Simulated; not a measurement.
Reactions of CH6FN2Nb, SMILES `[CH3][Nb](=[NH])([NH2])[F]`.

Isolated molecules relaxed with PBE0-D4/def2-TZVP; ΔE leaves out vibrations. CCSD(T)/CBS is the MP2 limit (def2-TZVPP, def2-QZVPP) plus CCSD(T) − MP2 in def2-TZVPP, frozen cores. This one scheme is used for every species. DFT in def2-TZVPP. Elements past krypton have def2 core potentials. For Nb outer-core shells are correlated without core-valence functions, which leaves a few kJ/mol of doubt a bond. One conformer a species, not always the lowest.

| reaction | LDA (SPW92) (kJ/mol) | CCSD(T)/CBS(def2) (kJ/mol) |
| --- | --- | --- |
| `[CH3][Nb](=[NH])([NH2])[F]` + H₂O → `[NH]=[Nb]([NH2])([OH])[F]` + CH₄ | -154 | -145 |
| `[CH3][Nb](=[NH])([NH2])[F]` + HCl → `[NH]=[Nb]([NH2])([F])[Cl]` + CH₄ | -184 | -185 |
| `[CH3][Nb](=[NH])([NH2])[F]` + H–F → `[CH3][Nb](=[NH])([F])[F]` + NH₃ | -78 | -73 |
| `[CH3][Nb](=[NH])([NH2])[F]` + NH₃ → `[NH]=[Nb]([NH2])([NH2])[F]` + CH₄ | -102 | -97 |
| `[CH3][Nb](=[NH])([NH2])[F]` + HCl → `[CH3][Nb](=[NH])([F])[Cl]` + NH₃ | -69 | -75 |
| `[CH3][Nb](=[NH])([NH2])[F]` + H–F → `[NH]=[Nb]([NH2])([F])[F]` + CH₄ | -189 | -178 |

Largest T1 diagnostic: 0.020, for `[NH]=[Nb]([NH2])([OH])[F]`.

Wall times of runs on species here (2 to 11 atoms): CCSD(T)/def2-QZVPP single point (5 runs), 0.75 to 10 s each on 2 threads; CCSD(T)/def2-TZVPP single point (12 runs), 0.25 s to 8.3 min each on 2 to 4 threads. They ran on various AMD EPYC, Arm Neoverse and Intel Xeon processors (where recorded). Some hosts were shared, and the program was a development build.
